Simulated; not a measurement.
`BN([SiH3])[SiH2]C` + `C[SiH2]O[SiH2]N` → `N[SiH2]O[SiH2][SiH3]` + `BN(C)[SiH2]C`  (redistribution)

Isolated molecules relaxed with PBE0-D4/def2-TZVP; ΔE leaves out vibrations. CCSD(T)/CBS adds triple-zeta CCSD(T) − MP2 to the extrapolated MP2 energy (def2 sets, frozen cores). Functionals use def2-TZVPP. One conformer a species, not always the lowest.

Question: Is it downhill or uphill in electronic energy at CCSD(T)/CBS, and by how much? (Estimate.)

Answer: The calculation gave: Uphill: ΔE = +128.3 kJ/mol.

Question: What do these levels give: PBE-D4, PBE0-D4, ωB97M-V, B2PLYP, HF/def2-TZVPP, MP2/CBS(def2)? (Estimate.)

Answer: the program gave: PBE-D4 101.6, PBE0-D4 110.8, ωB97M-V 129.8, B2PLYP 128.5, HF/def2-TZVPP 142.5, MP2/CBS(def2) 139.8 kJ/mol.

Largest T1 diagnostic among the species: 0.012.

From PBE to PBE0 (25 % exact exchange), in def2-TZVPP and without D4, ΔE moves by +9.1 kJ/mol. The D4 term adds −3.1 kJ/mol with B3LYP and −1.9 kJ/mol with PBE0; it sums over pairs of atoms, weighted by their polarisabilities, and B3LYP, whose exchange is more repulsive, gets the larger term. In def2-TZVPP, CCSD(T) changes the Hartree–Fock value by −16.6 kJ/mol (the triples alone add −2.6 kJ/mol) and MP2 changes it by −5.1 kJ/mol.

B3LYP here is the variant with VWN-RPA as its local correlation; programs differ in this.

Wall times of runs on species here (14 to 15 atoms): PBE-D4/def2-TZVPP single point (4 runs), 2.7 to 3.4 s each on 2 to 4 threads, plus one NVIDIA H100 GPU for 2 of the runs; CCSD(T)/def2-TZVPP single point (4 runs), 4.5 s to 13 min each on 2 to 4 threads, plus one NVIDIA H100 GPU for 2 of the runs. They ran on AMD EPYC 7R13 or Arm Neoverse V2. The hosts and some GPUs were shared, so the times are rough. The program was a development build.
